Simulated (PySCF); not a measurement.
Cost against size for one kind of job: GIAO PBE0/pcSseg-1 NMR shielding, non-relativistic, gas phase (PySCF); work: shieldings, charges and field gradients. Hardware: an Arm Neoverse N1 with one thread, no GPU, shared host. The host was shared with other jobs, so the times are rough.

```json
{"species (SMILES)": "C#CC[P@](C)(=O)[O-]", "atoms": "13", "electrons": "62", "basis functions": "156", "SCF cycles": "15", "wall time": "27 s"}
{"species (SMILES)": "C[NH2+][B@H-](C)SC", "atoms": "18", "electrons": "58", "basis functions": "169", "SCF cycles": "12", "wall time": "?"}
{"species (SMILES)": "C#CCN(C=C)C=O", "atoms": "15", "electrons": "58", "basis functions": "171", "SCF cycles": "15", "wall time": "34 s"}
{"species (SMILES)": "C=C=C=CC(=O)NC", "atoms": "15", "electrons": "58", "basis functions": "171", "SCF cycles": "15", "wall time": "40 s"}
{"species (SMILES)": "C#CC[Si](P)(P)Cl", "atoms": "14", "electrons": "86", "basis functions": "182", "SCF cycles": "14", "wall time": "47 s"}
{"species (SMILES)": "CS(=O)(=O)[N-]S(=O)(=O)F", "atoms": "12", "electrons": "90", "basis functions": "182", "SCF cycles": "15", "wall time": "44 s"}
{"species (SMILES)": "C/C(Cl)=C(/F)C(=O)Br", "atoms": "11", "electrons": "96", "basis functions": "182", "SCF cycles": "14", "wall time": "?"}
{"species (SMILES)": "CC(C)C[CH2][GaH][Cl]", "atoms": "19", "electrons": "90", "basis functions": "210", "SCF cycles": "11", "wall time": "77 s"}
{"species (SMILES)": "CC(=S)S[Si@@H](Cl)S[SiH3]", "atoms": "15", "electrons": "112", "basis functions": "213", "SCF cycles": "14", "wall time": "86 s"}
{"species (SMILES)": "C=C[CH2][Ge@@H]([CH3])[SiH2]Br", "atoms": "18", "electrons": "116", "basis functions": "229", "SCF cycles": "11", "wall time": "?"}
```

Question: Estimate the withheld figures.

Answer: `C[NH2+][B@H-](C)SC`: 39 s; `C/C(Cl)=C(/F)C(=O)Br`: 46 s; `C=C[CH2][Ge@@H]([CH3])[SiH2]Br`: 96 s.
